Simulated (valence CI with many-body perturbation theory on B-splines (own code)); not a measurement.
## Energy levels of Fl101+

Calculated by valence CI with perturbative core correlation (CI+MBPT): three valence electrons over a frozen Dirac-Fock core [Ne], a basis of 11 s, 11 p, 9 d, 7 f, 5 g, 2 h, 1 i functions for each j, with the one-electron correlation potential Σ1 (screened to all orders), the two-electron term Σ2, the three-electron term Σ3, Breit, model QED; selected single and double excitations, second order for the rest (own B-spline code, finite nucleus).

The last digits are not significant, and no measured levels were compared; by estimate large intervals hold to a few tenths of a per cent, small ones and those within an open d or f shell to about a per cent. The start configuration was taken from a lighter ion of the sequence.

Levels 1 to 45 of 75, with energies above the lowest level, (3s^2 3p1/2) J=1/2. "Leading %" is the weight of the configuration and term that name the level; weights of strongly mixed levels are sums over their largest components and can fall short. In the jj column 3d3/2^4 stands for four electrons in 3d with j = 3/2. Lifetimes count E1, E2, E3, M1 and M2 decay at the calculated energies, and are blank where another channel may lead or the interval is too uncertain; long ones can be off by a factor of two.

```csv
No.,Configuration,Term,J,E (eV),Leading %,Lifetime,g,Leading jj
1,3s²3p,²P°,1/2,0.0,100,,0.610,3s^2 3p1/2 (100 %)
2,3s3p²,⁴P,1/2,329.8,46,10.1 ps,1.971,3s 3p1/2^2 (100 %)
3,3s²3p,²P°,3/2,3356.7,99,3.17 ps,1.297,3s^2 3p3/2 (99 %)
4,3s3p²,⁴P,3/2,3626.0,84,468 fs,1.562,3s 3p1/2 3p3/2 (98 %)
5,3s3p²,²D,5/2,3658.7,66,14.2 ps,1.293,3s 3p1/2 3p3/2 (100 %)
6,3s3p²,²D,3/2,3685.2,36,26.8 fs,0.965,3s 3p1/2 3p3/2 (70 %)
7,3s3p²,²P,1/2,3711.7,67,4.05 fs,1.299,3s 3p1/2 3p3/2 (100 %)
8,3s²3d,²D,3/2,3775.2,68,2.84 fs,0.825,3s^2 3d3/2 (68 %)
9,3s3p3d,⁴F°,3/2,3985.6,65,1.37 ps,0.593,3s 3p1/2 3d3/2 (91 %)
10,3s3p3d,²F°,5/2,4022.6,39,7.91 ps,0.975,3s 3p1/2 3d3/2 (100 %)
11,3p³,²P°,3/2,4022.6,32,46.7 fs,1.149,3p1/2^2 3p3/2 (65 %)
12,3s3p3d,⁴D°,1/2,4077.9,51,5.18 fs,0.413,3s 3p1/2 3d3/2 (100 %)
13,3s3p3d,²P°,3/2,4103.0,23,2.83 fs,1.229,3s 3p1/2 3d3/2 (74 %)
14,3s²3d,²D,5/2,4343.2,99,274 fs,1.167,3s^2 3d5/2 (99 %)
15,3p²3d,²D,3/2,4384.7,44,1.95 ps,0.761,3p1/2^2 3d3/2 (99 %)
16,3s3p3d,⁴P°,5/2,4618.3,38,279 fs,1.332,3s 3p1/2 3d5/2 (100 %)
17,3s3p3d,²F°,7/2,4646.6,42,309 fs,1.201,3s 3p1/2 3d5/2 (100 %)
18,3s3p3d,²F°,5/2,4666.2,49,280 fs,1.011,3s 3p1/2 3d5/2 (100 %)
19,3s3p3d,²P°,3/2,4670.1,40,153 fs,1.112,3s 3p1/2 3d5/2 (99 %)
20,3p²3d,²D,5/2,5011.1,37,278 fs,1.168,3p1/2^2 3d5/2 (99 %)
21,3s3p²,⁴P,5/2,7003.0,66,16.6 fs,1.424,3s 3p3/2^2 (100 %)
22,3s3p²,²S,1/2,7069.7,67,5.50 fs,1.936,3s 3p3/2^2 (100 %)
23,3s3p²,²P,3/2,7081.4,56,2.72 fs,1.168,3s 3p3/2^2 (100 %)
24,3p³,²D°,5/2,7342.2,49,12.7 fs,1.181,3s 3p3/2 3d3/2 (50 %)
25,3p³,⁴S°,3/2,7360.2,41,4.97 fs,1.411,3p1/2 3p3/2^2 (74 %)
26,3s3p3d,⁴P°,1/2,7383.6,67,6.08 fs,1.910,3s 3p3/2 3d3/2 (80 %)
27,3s3p3d,⁴D°,3/2,7387.0,38,3.65 fs,1.210,3s 3p3/2 3d3/2 (82 %)
28,3p³,²P°,1/2,7394.1,54,5.34 fs,0.797,3p1/2 3p3/2^2 (54 %)
29,3s3p3d,²F°,7/2,7396.6,49,7.06 fs,1.170,3s 3p3/2 3d3/2 (100 %)
30,3p³,²D°,5/2,7403.4,31,3.45 fs,1.104,3s 3p3/2 3d3/2 (68 %)
31,3s3p3d,²D°,3/2,7453.3,53,2.37 fs,1.000,3s 3p3/2 3d3/2 (92 %)
32,3s3p3d,²F°,5/2,7469.6,49,1.96 fs,0.990,3s 3p3/2 3d3/2 (81 %)
33,3s3p3d,²P°,1/2,7486.6,50,1.85 fs,0.604,3s 3p3/2 3d3/2 (74 %)
34,3p²3d,²F,5/2,7685.9,44,11.1 fs,0.936,3p1/2 3p3/2 3d3/2 (88 %)
35,3p²3d,⁴F,3/2,7702.4,41,6.56 fs,0.848,3p1/2 3p3/2 3d3/2 (97 %)
36,3p²3d,⁴D,1/2,7709.0,80,5.37 fs,0.155,3p1/2 3p3/2 3d3/2 (100 %)
37,3p²3d,²G,7/2,7716.4,58,5.80 fs,0.976,3p1/2 3p3/2 3d3/2 (100 %)
38,3s3d²,⁴F,3/2,7754.9,32,3.66 fs,0.859,3p1/2 3p3/2 3d3/2 (52 %)
39,3p²3d,²D,5/2,7758.8,26,4.12 fs,1.073,3p1/2 3p3/2 3d3/2 (76 %)
40,3p²3d,²P,1/2,7766.7,27,5.25 fs,1.701,3p1/2 3p3/2 3d3/2 (75 %)
41,3s3d²,⁴F,3/2,7798.2,37,2.40 fs,0.807,3p1/2 3p3/2 3d3/2 (51 %)
42,3s3d²,⁴F,5/2,7824.6,24,2.02 fs,1.036,3s 3d3/2^2 (64 %)
43,3s3d²,⁴P,1/2,7856.5,36,2.10 fs,1.949,3s 3d3/2^2 (74 %)
44,3s3p3d,⁴F°,9/2,7941.2,100,5.46 ps,1.297,3s 3p3/2 3d5/2 (100 %)
45,3s3p3d,²D°,5/2,7979.5,44,28.1 fs,1.323,3s 3p3/2 3d5/2 (100 %)
```

The ionisation energy to 3s² ¹S0 of the next ion comes out as 20617 eV. All 75 levels together are meant to be complete up to 8698.9 eV.

Timing: the calculation behind this needed 1.7 min of wall time on one thread of Arm Neoverse V1. The host was shared with other jobs.
